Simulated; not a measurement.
Reactions of CH6AsBO (`B[AsH]CO`).

Computed with an electronic-structure code on PBE0-D4/def2-TZVP structures; ΔE is electronic, products minus reactants. CBS: MP2 limit from def2 TZ/QZ plus the TZ coupled-cluster correction, frozen cores. This one scheme is used for every species. DFT in def2-TZVPP. def2 core potentials past Kr. For As, Sb, Te outer-core shells are correlated without core-valence functions, which leaves a few kJ/mol of doubt a bond. Scalar relativity is left out up to krypton. Each species was taken in one conformer, which may not be the lowest.

```tsv
reaction	PBE-D4 (kcal/mol)	ωB97M-V (kcal/mol)	CCSD(T)/CBS(def2) (kcal/mol)
`B[AsH]CO` + `S[SiH2]S` → `OCS[SiH2]S` + `B[AsH2]`	-3.3	-1.2	-0.9
`B[AsH]CO` + `NC[TeH]` → `BNC[TeH]` + `OC[AsH2]`	-33.1	-33.1	-31.7
`B[AsH]CO` + `C=C(O)[SiH3]` → `BOC(=C)[SiH3]` + `OC[AsH2]`	-26.7	-28.8	-27.4
`B[AsH]CO` + `[SiH3][SbH2]` → `OC[SiH2][SbH2]` + `B[AsH2]`	-5.5	-5.0	-4.8
`B[AsH]CO` + CH₃SH → `BSC` + `OC[AsH2]`	-21.5	-20.2	-19.1
`B[AsH]CO` + `B1N[SiH2]1` → `BN1B[SiH2]1` + `OC[AsH2]`	-14.0	-15.8	-14.5
`B[AsH]CO` + `N[SiH3]` → `BN[SiH3]` + `OC[AsH2]`	-27.6	-28.6	-27.0
`B[AsH]CO` + `CBS` → `BSBC` + `OC[AsH2]`	-11.0	-11.3	-10.7
```

Largest T1 diagnostic: 0.014, for `B1N[SiH2]1`.

Wall-clock times of runs on species here (6 to 12 atoms): PBE-D4/def2-TZVPP single point (19 runs), 0.4 to 3.1 s each; PBE0-D4/def2-TZVP vibrational analysis (15 runs), 7.5 s to 2.1 min each. They ran on 2 to 4 threads of various AMD EPYC, Arm Neoverse and Intel Xeon processors (where recorded). Some hosts were shared, and the program was a development build.
